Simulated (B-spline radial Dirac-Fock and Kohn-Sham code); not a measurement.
# Ionisation of each subshell: Sg⁷⁵⁺

System: Sg⁷⁵⁺, 1s2 2s2 2p6 3s2 3p6 3d10 4s2 4p1 (predicted ground configuration); nuclear rms radius 5.9666 fm (A = 269).

The computed values come from a B-spline atomic structure program: Dirac-Fock (average of configuration) total-energy differences with a finite nucleus, the Breit interaction including its frequency dependence, and self-energy and vacuum-polarisation corrections. Correlation and solid-state effects are left out. Energies are counted from the vacuum level.

All terms are in eV, carry their sign (relaxation lowers the binding energy) and add up to the binding energy; ⟨r⟩ is the mean radius of the orbital in the initial state.

| subshell | −ε (Koopmans) | relaxation | Gaunt | retardation | self-energy | vacuum polarisation | binding energy | ⟨r⟩ (bohr) |
| --- | --- | --- | --- | --- | --- | --- | --- | --- |
| K (1s) | 171457.0 | -69.41 | -881.15 | 84.31 | -627.60 | 197.82 | 170161.0 | 0.011 |
| L1 (2s) | 38340.0 | -24.61 | -119.32 | 10.08 | -115.18 | 36.08 | 38127.1 | 0.045 |
| L2 (2p1/2) | 37344.1 | -30.95 | -195.95 | 15.34 | -20.46 | 7.30 | 37119.4 | 0.035 |
| L3 (2p3/2) | 29328.6 | -22.43 | -113.24 | 29.17 | -10.90 | -0.93 | 29210.3 | 0.047 |
| M1 (3s) | 13792.6 | -4.55 | -28.65 | 2.87 | -27.99 | 8.97 | 13743.2 | 0.115 |
| M2 (3p1/2) | 13344.3 | -5.73 | -44.63 | 3.04 | -5.91 | 2.05 | 13293.1 | 0.107 |
| M3 (3p3/2) | 11333.8 | -3.77 | -25.83 | 6.91 | -3.45 | -0.29 | 11307.4 | 0.128 |
| M4 (3d3/2) | 10685.4 | -5.52 | -20.22 | 2.20 | 1.23 | -0.33 | 10662.8 | 0.109 |
| M5 (3d5/2) | 10314.5 | -4.74 | -14.87 | 2.42 | 0.37 | -0.30 | 10297.4 | 0.115 |
| N1 (4s) | 6768.7 | -0.49 | -10.30 | 1.19 | -9.71 | 3.12 | 6752.5 | 0.230 |
| N2,3 (4p) | 6114.2 | -0.42 | -11.21 | 2.25 | -1.53 | 0.18 | 6103.5 | 0.252 |

For the deepest level, K (1s), the Breit terms make up -0.468 % of the binding energy, QED -0.253 % and orbital relaxation -0.041 %.

Going to the tabulated ground configuration of the next ion removes an electron from N2,3 (4p), computed at 6103.5 eV. NIST lists 6570 ± 100 eV as the ionisation energy of this species (theoretical), +466.49 eV from the computed value. Where a p, d or f shell is open in either ion the computed value averages over both j values and all terms, while the table refers to the lowest levels; that difference holds spin-orbit splitting (largest in heavy or highly charged ions), term energies where several electrons share open shells, and correlation, and it can reach 10 % or more.
